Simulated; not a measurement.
Task: All-electron atom: Th V in [Rn]. All-electron calculation, Dirac Kohn-Sham, Wu-Cohen GGA, spin-unpolarised, spherical densities, point nucleus. Program: a radial shooting solver on a logarithmic mesh with Libxc functionals.

Spin-orbit splittings of the eigenvalues, e(l+1/2) - e(l-1/2), with zeta = 2 splitting/(2l+1) and mean radii in bohr:

shell  occ.  splitting (eV)  zeta (eV)  <r> j=l-1/2  <r> j=l+1/2
2p        6            3435       2290      0.04745      0.05741
3p        6           786.8      524.5       0.1430       0.1610
3d       10           161.4      64.54       0.1390       0.1443
4p        6           202.8      135.2       0.3303       0.3664
4d       10           37.49      15.00       0.3643       0.3753
4f       14               ?          ?       0.3676       0.3731
5p        6           46.58      31.06       0.7283       0.8074
5d       10           6.859      2.744       0.9126       0.9408
6p        6           8.454      5.636        1.676        1.862

Estimate the 4f splitting.

Result: 9.557 eV (zeta = 2.731 eV).

Cost: the run behind this took 0.2 s on one thread (processor not recorded).
